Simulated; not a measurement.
Results of a calculation; reference values are marked as such.
I2+, 51 electrons, occupied as [Kr] 4d10 5s2 5p3. Level of theory: scalar-relativistic Kohn-Sham, PBEsol, spin-polarised, spherical densities, finite nucleus; open shells are filled with parallel spins first (spin-orbit coupling, left out, can overturn this in heavy ions); Fermi nuclear charge, rms radius 4.75 fm (a radial shooting solver on a logarithmic mesh with Libxc functionals).

Unscreened Slater integrals over Kohn-Sham orbitals (cm^-1). They are taken over the spin-up orbitals. Empty in this configuration: 6s.

integral,value
"F0(5p,5p)",90153
"F2(5p,5p)",49041
"F0(5p,5s)",96602
"G1(5p,5s)",64544
"F0(5p,4d)",112280
"F2(5p,4d)",31590
"G1(5p,4d)",9994.0
"G3(5p,4d)",9270.0
"F0(5p,4p)",114110
"F2(5p,4p)",27096
"G0(5p,4p)",5278.9
"G2(5p,4p)",6771.2
"F0(5p,6s)",55532
"G1(5p,6s)",5637.5
"F0(5s,5s)",105220
"F0(5s,4d)",128290
"G2(5s,4d)",15994
"F0(5s,4p)",130890
"G1(5s,4p)",9217.8
"F0(5s,6s)",56837
"G0(5s,6s)",3238.7
"F0(4d,4d)",215060
"F2(4d,4d)",108710
"F4(4d,4d)",72087
"F0(4d,4p)",230190
"F2(4d,4p)",116860
"G1(4d,4p)",148720
"G3(4d,4p)",92113
"F0(4d,6s)",60818
"G2(4d,6s)",2429.8
"F0(4p,4p)",249020
"F2(4p,4p)",130650
"F0(4p,6s)",61330
"G1(4p,6s)",1659.3
"F0(6s,6s)",45766

Derived for the open shells (J is the average intra-shell exchange parameter used in DFT+U). 5p: J = F2/5 = 9808 cm^-1.

Timing: the calculation behind this took 0.23 s of wall time on one thread (processor not recorded).
